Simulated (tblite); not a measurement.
Compound: C₅H₁₀O₂Si.
Z-matrix (Å and degrees, GFN2-xTB geometry), rows numbered from 1:
```
C 
C   1  1.3163
C   2  1.5043  1  132.53
Si  3  1.9161  2   83.16  1  -178.25
O   4  1.6258  3  120.28  2  -110.03
C   4  1.8889  3  121.83  2   111.72
C   6  1.5238  4  112.09  3    95.70
O   2  1.3860  1  124.37  3  -179.97
H   1  1.0744  2  121.39  3   179.57
H   1  1.0740  2  120.61  3    -0.37
H   3  1.0860  2  113.05  1   -59.25
H   3  1.0875  2  112.91  1    64.24
H   5  0.9555  4  121.23  3    55.39
H   6  1.0903  4  108.62  3  -143.78
H   6  1.0902  4  110.73  3   -26.96
H   7  1.0867  6  110.67  4   -63.45
H   7  1.0882  6  110.80  4   176.16
H   7  1.0856  6  109.96  4    55.96
```

All values are computed: GFN2-xTB (tblite) harmonic vibrations without scaling, gas phase. This tight-binding method is rough: wavenumbers can miss measured ones by several per cent, in bad cases by 10 to 20. One conformer, not necessarily the lowest.

Harmonic wavenumbers (cm⁻¹): 42.4, 66.6, 124.0, 152.5, 189.6, 230.9, 252.5, 270.6, 299.4, 361.6, 450.8, 492.3, 678.4, 691.7, 716.9, 738.0, 745.8, 787.4, 841.2, 845.3, 905.3, 928.3, 938.7, 989.6, 1026.9, 1050.0, 1085.3, 1143.1, 1191.9, 1235.3, 1295.0, 1378.8, 1416.2, 1441.8, 1473.4, 1505.6, 1510.7, 1764.2, 2981.1, 2993.1, 3002.6, 3022.5, 3023.1, 3042.0, 3059.8, 3126.7, 3160.7, 3634.0.

A = 3668, B = 1054, C = 981.3 MHz; mass 130.045 u (most abundant isotopes); point group C1, symmetry number 1.

**Question.** What is the zero-point energy?

**Answer.** Half the sum of the wavenumbers: 31152 cm⁻¹ = 89.07 kcal/mol.

**Question.** Entropy at 350 K, 1 bar (ideal gas, RRHO, classical rotation)?

**Answer.** Translation 41.32, rotation 29.31, vibration 34.79: S = 105.4 cal/(mol K).

**Question.** And Cp and H(350 K) − H(0)?

**Answer.** Cp = 43.67 cal/(mol K), of which vibrations give 35.72 (their classical limit is 48 R = 95.4); H(350 K) − H(0) = 9.15 kcal/mol without the zero-point energy, 6.37 from vibrations.

**Question.** Blend soft modes into free rotors: weight 1/[1 + (100 cm⁻¹/ν̃)⁴] for the oscillator and the rest for a rotor with moment μB/(μ + B), μ = h/(8π²ν), B = 10⁻⁴⁴ kg m². What vibrational entropy results?

**Answer.** 32.07 cal/(mol K) in place of 34.79, which changes −T·S at 350 K by +0.95 kcal/mol.

**Question.** How do the functions run with temperature in this model?

**Answer.** 
| T (K) | S (cal/(mol K)) | Cp (cal/(mol K)) | H − H(0) (kcal/mol) | G − H(0) (kcal/mol) | ln q(vib) |
| --- | --- | --- | --- | --- | --- |
| 150 | 77.9 | 24.0 | 2.38 | -9.30 | 3.06 |
| 250 | 92.4 | 33.9 | 5.27 | -17.84 | 5.71 |
| 298.15 | 98.8 | 38.7 | 7.02 | -22.45 | 6.98 |
| 400 | 111.5 | 48.1 | 11.45 | -33.17 | 9.65 |
| 600 | 133.9 | 62.0 | 22.56 | -57.77 | 14.75 |
| 900 | 161.7 | 75.0 | 43.28 | -102.25 | 21.85 |

q(vib) and H(0) count from the zero-point level.

Hindered rotation and anharmonicity are outside this model. Other conformers, if any are populated, would add a mixing term that is left out. The structure is chiral; the term R ln 2 for an equal mix with its mirror image is left out.

The run took 2.2 s wall on an AMD EPYC with one thread, shared host with 64 logical CPUs at a one-minute load of 45. The figure is for the frequency step alone.
